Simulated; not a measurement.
Values are calculated unless marked as measured or tabulated.
Species: the caesium ion Cs30+. Configuration: [Ne] 3s2 3p5 3d7 4d1 (not the ground configuration). Level of theory: scalar-relativistic Kohn-Sham, LDA (Slater exchange, Perdew-Wang correlation), spin-polarised, spherical densities, point nucleus; open shells are filled with parallel spins first (spin-orbit coupling, left out, can overturn this in heavy ions) (a radial shooting solver on a logarithmic mesh with Libxc functionals).

Local quantities along the radius. ELF = 1/(1 + alpha^2) is the electron localisation function; alpha = (tau - tau_W)/tau_unif compares the Pauli kinetic energy density with that of the uniform gas (summed over spins); 4 pi r^2 rho is in e/bohr; r v_xc is r times the local exchange-correlation potential of spin up (hartree bohr); s = |grad rho|/(2 (3 pi^2)^(1/3) rho^(4/3)) is the reduced gradient. tau is taken from the large components.

r (bohr),ELF,alpha,4 pi r^2 rho,r v_xc,s
0.001475,0.999,0.02315,4.338,-0.07892,0.6704
0.00189,0.999,0.02403,6.526,-0.09823,0.6132
0.002403,0.999,0.02553,9.571,-0.1209,0.5730
0.003055,0.999,0.02792,13.82,-0.1481,0.5454
0.003883,0.999,0.03158,19.58,-0.1802,0.5291
0.004936,0.999,0.03722,27.06,-0.2175,0.5234
0.006326,0.998,0.04648,36.58,-0.2612,0.5283
0.008042,0.996,0.06129,47.04,-0.3079,0.5444
0.01022,0.992,0.08701,57.57,-0.3569,0.5725
0.013,0.982,0.1348,66.30,-0.4055,0.6138
0.01652,0.950,0.2304,71.07,-0.4501,0.6665
0.021,0.844,0.4303,70.55,-0.4871,0.7187
0.02691,0.587,0.8391,65.73,-0.5181,0.7280
0.03421,0.354,1.350,61.68,-0.5514,0.6170
0.04349,0.336,1.407,64.36,-0.6080,0.4065
0.05529,0.523,0.9544,75.59,-0.6966,0.2888
0.07029,0.723,0.6192,87.95,-0.7956,0.3272
0.09007,0.756,0.5674,88.43,-0.8709,0.4502
0.1145,0.572,0.8645,73.70,-0.9016,0.5607
0.1456,0.324,1.446,58.61,-0.9326,0.4837
0.1851,0.409,1.202,57.56,-1.029,0.2812
0.2352,0.681,0.6846,60.93,-1.140,0.3327
0.3015,0.760,0.5612,48.35,-1.147,0.5879
0.3832,0.579,0.8519,24.85,-1.007,1.011
0.4872,0.165,2.248,8.747,-0.8071,1.548
0.6193,0.071,3.616,3.092,-0.6666,1.796
0.7873,0.049,4.389,1.098,-0.5322,2.845
1.009,0.009,10.57,0.1977,-0.3369,6.986
1.283,0.000,52.82,0.01366,-0.1580,22.55
1.63,0.000,623.2,0.0002646,-0.05040,106.9

On this mesh the ELF has minima near r = 0.039, 0.16 bohr, which separate the shells, and maxima near 0.080 (0.76), 0.30 (0.76).

Self-consistent cycle (total energy in hartree, residual of the potential): 1: -7143.182429, 6e+01; 2: -7169.696256, 4e+01; 3: -7189.697182, 8e-01; 4: -7189.765438, 5e-01; 5: -7189.753606, 2e-02; 6: -7189.753430, 8e-04; 7: -7189.753447, 2e-04; 8: -7189.753447, 7e-05; 9: -7189.753448, 2e-05; 10: -7189.753448, 8e-06; 11: -7189.753448, 2e-06; 12: -7189.753448, 1e-08; 13: -7189.753448, 9e-10.

The run behind this took 0.17 s of wall time on one thread of AMD EPYC 7R43. The host was shared with other jobs.
